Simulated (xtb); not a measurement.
xtb input:

```bash
xtb mol.xyz --gfn 2 --ohess tight --chrg -1 --uhf 0
```
mol.xyz:
```
5

B     -0.28391188    -0.45192988    -1.05347498
H      0.49444883    -1.29556587    -1.32959021
P     -0.46014649     0.07243866     0.65569869
H     -0.69813151     1.44542491     0.58853466
H      0.88354922     0.15895100     1.13331211
```

Q: Predict the final energy.

A: -5.35346 Eh (GFN2-xTB).
